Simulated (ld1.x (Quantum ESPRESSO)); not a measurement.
# Building the PAW potential for Zn (PBE, scalar-relativistic).

ld1.x (Quantum ESPRESSO) 7.5 was run on this input:

```
&input
   title='Zn', zed=30., rel=1, dft='PBE', iswitch=3,
   config='[Ar] 3d10 4s2 4p0',
   nld=3, rlderiv=1.30, eminld=-11.0, emaxld=5.0, deld=0.04
 /
 &inputp
   pseudotype=3, lpaw=.true., tm=.true., lloc=-1, rcloc=0.80,
   nlcc=.true.,
   which_augfun='BESSEL', rmatch_augfun=0.90,
   file_pseudopw='Zn.UPF', file_wfcaegen='ae.wfc', file_wfcncgen='nc.wfc', file_beta='beta', file_chi='chi', file_wfcusgen='us.wfc'
 /
6
3S  1  0   2.00   0.00  1.10  1.20  0.0
4S  2  0   2.00   0.00  1.10  1.20  0.0
3P  2  1   6.00   0.00  1.05  1.15  0.0
4P  3  1   0.00   0.00  1.05  1.15  0.0
3D  3  2  10.00   0.00  0.85  1.05  0.0
3D  3  2   0.00   0.60  0.85  1.05  0.0
 &test
   configts(1)='3s2 3p6 3d10 4s2 4p0'
 /
```

Command:

```bash
ld1.x < Zn.in > Zn.out
```

Output (shortened: banner, matrices, multipoles, cross overlaps and the repeated all-electron block are left out):

```
Program LD1 v.7.5
     --------------------------- All-electron run ----------------------------

     Zn
     scalar relativistic calculation

     atomic number is 30.00
     dft =PBE   lsd =0 sic =0 latt =0  beta=0.20 tr2=1.0E-14
     Exchange-correlation= PBE
                           (   1   4   3   4   0   0   0)
     mesh =1201 r(mesh) =  99.36527 a.u. xmin = -7.00 dx = 0.01250
     1 Ry =  13.60569312 eV, c = 137.03599908

     n l     nl                  e(Ry)          e(Ha)          e(eV)
     1 0     1S 1( 2.00)      -700.1289      -350.0645     -9525.7391
     2 0     2S 1( 2.00)       -85.1358       -42.5679     -1158.3320
     2 1     2P 1( 6.00)       -73.7947       -36.8974     -1004.0284
     3 0     3S 1( 2.00)        -9.4984        -4.7492      -129.2320
     3 1     3P 1( 6.00)        -6.1299        -3.0650       -83.4022
     3 2     3D 1(10.00)        -0.7453        -0.3726       -10.1401
     4 0     4S 1( 2.00)        -0.4394        -0.2197        -5.9784
     4 1     4P 1( 0.00)        -0.0820        -0.0410        -1.1157

     final scf error:  2.0E-15 reached in  27 iterations

     Etot =   -3592.040867 Ry,   -1796.020433 Ha,  -48872.205716 eV

     Ekin =    3649.231452 Ry,    1824.615726 Ha,   49650.323265 eV
     Encl =   -8655.752198 Ry,   -4327.876099 Ha, -117767.508157 eV
     Eh   =    1557.506062 Ry,     778.753031 Ha,   21190.949512 eV
     Exc  =    -143.026182 Ry,     -71.513091 Ha,   -1945.970336 eV

     normalization and overlap integrals

     s(1S/1S) =  1.000000  <r> =   0.0503  <r2> =    0.0034  r(max) =   0.0329
     s(2S/2S) =  1.000000  <r> =   0.2262  <r2> =    0.0604  r(max) =   0.1894
     s(2P/2P) =  1.000000  <r> =   0.1983  <r2> =    0.0482  r(max) =   0.1513
     s(3S/3S) =  1.000000  <r> =   0.6810  <r2> =    0.5360  r(max) =   0.5908
     s(3P/3P) =  1.000000  <r> =   0.7133  <r2> =    0.6015  r(max) =   0.5908
     s(3D/3D) =  1.000000  <r> =   0.9115  <r2> =    1.1324  r(max) =   0.5691
     s(4S/4S) =  1.000000  <r> =   2.6547  <r2> =    8.2934  r(max) =   2.0882
     s(4P/4P) =  1.000000  <r> =   4.3426  <r2> =   23.2889  r(max) =   3.0765

     ------------------------ End of All-electron run ------------------------

     --------------------- Generating PAW atomic setup --------------------

      Generating local potential from pseudized AE potential:
      Matching radius rcloc =   0.8000

      Local pseudo, rcloc= 0.798 Estimated cut-off energy=    39.08 Ry

      Computing core charge for nlcc:

       r > 0.31 : true rho core
       r < 0.31 : rho core = a sin(br)/r    a=  87.43  b=   8.42

      Integrated core pseudo-charge :   4.46
      Wfc-us  3S rcutus= 1.190  Estimated cut-off energy=    38.69 Ry
      Wfc-us  4S rcutus= 1.190  Estimated cut-off energy=    79.44 Ry
      Wfc-us  3P rcutus= 1.160  Estimated cut-off energy=    62.40 Ry
      Wfc-us  4P rcutus= 1.160  Estimated cut-off energy=   115.84 Ry
      Wfc-us  3D rcutus= 1.050  Estimated cut-off energy=   104.39 Ry
      Wfc-us  3D rcutus= 1.050  Estimated cut-off energy=   113.98 Ry

     Required augmentation: BESSEL   radius:    0.900000
     Suggested rho cutoff for augmentation: 121.56 Ry

     Estimated PAW energy = -549.860924 Ryd

     ------------------- End of pseudopotential generation -------------------

     Computing logarithmic derivative in   1.30679
     Computing logarithmic derivative in   1.30679
     Computing the partial wave expansion
     R is outside the sphere for l=    0 j= 0.00
     R is outside the sphere for l=    0 j= 0.00
     R is outside the sphere for l=    1 j= 0.00
     R is outside the sphere for l=    1 j= 0.00
     R is outside the sphere for l=    2 j= 0.00
     R is outside the sphere for l=    2 j= 0.00

     ---------------------- Testing the pseudopotential ----------------------

     Zn
     scalar relativistic calculation

     atomic number is 30.00   valence charge is 20.00
     dft = SLA  PW   PBX  PBC   lsd =0 sic =0 latt =0  beta=0.20 tr2=1.0E-14
     mesh =1201 r(mesh) =  99.36527 xmin = -7.00 dx = 0.01250

     n l     nl             e AE (Ry)        e PS (Ry)    De AE-PS (Ry)
     1 0     3S   1( 2.00)       -9.49837       -9.49834       -0.00003
     2 1     3P   1( 6.00)       -6.12995       -6.12990       -0.00005
     3 2     3D   1(10.00)       -0.74529       -0.74525       -0.00003
     2 0     4S   1( 2.00)       -0.43941       -0.43940       -0.00000
     3 1     4P   1( 0.00)       -0.08200       -0.08199       -0.00001

     eps = 1.5E-15  iter =  6

     Etot =   -3592.040867 Ry,   -1796.020433 Ha,  -48872.205716 eV
     Etotps =  -549.860782 Ry,    -274.930391 Ha,   -7481.237057 eV

     Ekin =     502.497872 Ry,     251.248936 Ha,    6836.831835 eV
     Encl =   -1311.988121 Ry,    -655.994061 Ha,  -17850.507757 eV
     Ehrt =     402.655825 Ry,     201.327913 Ha,    5478.411592 eV
     Ecxc =    -143.026357 Ry,     -71.513179 Ha,   -1945.972727 eV
     (Ecc =     -20.169207 Ry,     -10.084603 Ha,    -274.416036 eV)

     ---------------------- End of pseudopotential test ----------------------
```

The ghost test of this file was not conclusive. Its overlap operator is not positive definite in a basis up to 400 Ry (lowest eigenvalue p -0.59), so the file is unfit for use: the generalised eigenproblem breaks down once the basis is large enough, and its test numbers describe a broken file.

Generation and configuration tests took about 1.5 s on one core of a shared server CPU.
